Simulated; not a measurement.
Consider the redistribution: `CN[SiH2]NC` + `C=N[SiH2]F` → `C=N[SiH2]NC` + `CN[SiH2]F`.

Gas-phase electronic energies from the program, PBE0-D4/def2-TZVP geometries. CBS: MP2 limit from def2 TZ/QZ plus the TZ coupled-cluster correction, frozen cores. One conformer a species, not always the lowest.

`CN[SiH2]NC`:

```xyz
15

C    -2.321   -0.407    0.563
N    -1.195   -0.004   -0.246
Si    0.241   -0.903   -0.484
N     1.548    0.175   -0.706
C     1.964    1.187    0.239
H    -2.738    0.439    1.118
H    -1.993   -1.146    1.297
H    -3.134   -0.863   -0.017
H    -1.406    0.731   -0.903
H     0.292   -1.781    0.725
H     0.312   -1.775   -1.695
H     2.244   -0.065   -1.392
H     1.121    1.448    0.881
H     2.279    2.104   -0.268
H     2.787    0.859    0.888
```

`C=N[SiH2]F`:

```xyz
8

C    -0.051    1.058    1.107
N     0.650    0.316    0.375
Si    0.165   -0.803   -0.832
F    -1.425   -0.883   -1.023
H    -1.149    1.097    1.074
H     0.426    1.723    1.837
H     0.749   -0.364   -2.117
H     0.635   -2.144   -0.422
```

`C=N[SiH2]NC`:

```xyz
13

C     0.138   -0.730   -2.358
N    -0.731   -0.395   -1.513
Si   -0.645   -0.879    0.169
N    -0.551    0.433    1.253
C     0.613    1.284    1.377
H     0.060   -0.402   -3.402
H     1.016   -1.357   -2.125
H     0.577   -1.719    0.357
H    -1.895   -1.621    0.460
H    -1.411    0.880    1.530
H     1.514    0.699    1.175
H     0.609    2.133    0.682
H     0.706    1.676    2.394
```

`CN[SiH2]F`:

Z-matrix (Å, degrees):
```
C
N 1 1.449
H 1 1.096 2 112.9
H 1 1.094 2 111.2 3 122.0
H 1 1.092 2 109.4 3 -119.7
Si 2 1.693 1 125.5 3 98.3
H 2 1.007 1 113.9 3 -65.7
F 6 1.606 2 114.8 1 -76.1
H 6 1.481 2 108.5 1 41.1
H 6 1.480 2 108.0 1 165.7
```

```tsv
species	MP2/def2-QZVPP energy (Eh)
`CN[SiH2]NC`	-480.50616
`C=N[SiH2]F`	-483.98328
`C=N[SiH2]NC`	-479.27834
`CN[SiH2]F`	-485.21412
```

Work out ΔE.

ΔE = (-479.27834) + (-485.21412) − (-480.50616) − (-483.98328) = -0.00302 Eh = -7.9 kJ/mol. CCSD(T)/CBS gives -7.0 kJ/mol.

Largest T1 diagnostic among the species: 0.013.

Wall times of runs on species here (8 to 15 atoms): MP2/def2-QZVPP single point (4 runs), 12 to 41 s each on 2 to 4 threads; PBE0-D4/def2-TZVP relaxation (4 runs), 21 to 44 s each on 2 to 4 threads; PBE0-D4/def2-TZVP vibrational analysis (2 runs), 81 s to 3.2 min each on 2 threads. They ran on various AMD EPYC and Arm Neoverse processors (where recorded). Some hosts were shared, and the program was a development build.
